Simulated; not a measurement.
Results of a calculation; reference values are marked as such.
Exchange energies: the exact (Fock) value of the Kohn-Sham orbitals and density-functional approximations, as 100 (|E| - |E exact|)/|E exact|, negative where the magnitude is too small. Species: Ca2+ [Ar]; Eu [Xe] 4f7 6s2; Cn [Rn] 5f14 6d10 7s2; I35+ [Ar]. Code: a radial shooting solver on a logarithmic mesh with Libxc functionals. Model: non-relativistic Kohn-Sham, PBE, spin-polarised, spherical densities, point nucleus. Every spin shell is full or empty, so the densities are truly spherical. Functionals are evaluated on that one density, not self-consistently.

functional           Ca2+        Eu        Cn      I35+
exact (hartree)  -34.9360  -230.294  -595.266  -112.235
LDA                 -7.44     -4.20     -3.28     -6.50
PBE                 -0.57     -0.24     -0.35     -0.39
RPBE                -0.09     -0.08     -0.26     +0.02
G96                 +0.10     +0.55     +0.45     +0.44
TPSS                +0.13     -0.22     -0.52     +0.13
SCAN                +0.29     +0.22     -0.06     +0.29
MS2                 -0.01     -0.50     -0.71     -0.15
MVS                 -0.18     +0.15     0.00     -0.15

Timing: 4 timed runs behind this needed 0.18 to 0.54 s of wall time each, on one thread (processor not recorded).
